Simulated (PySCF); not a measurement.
Ionisation energy of Po⁶⁷⁺ by level of theory

Po⁶⁷⁺ [Ne] 3s2 3p5 (2P) → Po⁶⁸⁺ [Ne] 3s2 3p4 (3P), as a difference of total energies. All numbers are calculated (PySCF 2.14, scalar relativity by spin-free X2C-1e, in an even-tempered Gaussian basis (17 s from 20 bohr⁻², ratio 2.5; 13 p from 26 bohr⁻², ratio 2.5; 4 d from 110 bohr⁻², ratio 2.7; 4 f from 160 bohr⁻², ratio 2.7)). Correlated levels: outer shells: 1s2 frozen; virtual orbitals above 40 to 60 times the deepest correlated orbital energy dropped. The calculations carry no spin-orbit coupling.

| method | ionisation energy (eV) |
| --- | --- |
| UHF | 8144.3 |
| LDA | 8145.8 |
| PBE | 8147.2 |
| PBE0 | 8147.0 |
| r2SCAN | 8147.8 |
| r2SCAN0 | 8147.4 |
| M06-2X | 8147.8 |
| MP2 (outer shells) | 8145.5 |
| SCS-MP2 (outer shells) | 8145.4 |

Spin-orbit coupling is strong in these open shells (close to jj coupling). The scalar numbers leave it out and a first-order estimate fails, so it can dominate the gap to the real levels.

Breit and QED terms and the two-electron picture change are absent.

For comparison: 7950 ± 40 eV (theoretical estimate listed by NIST; NIST Atomic Spectra Database, ionization energies).
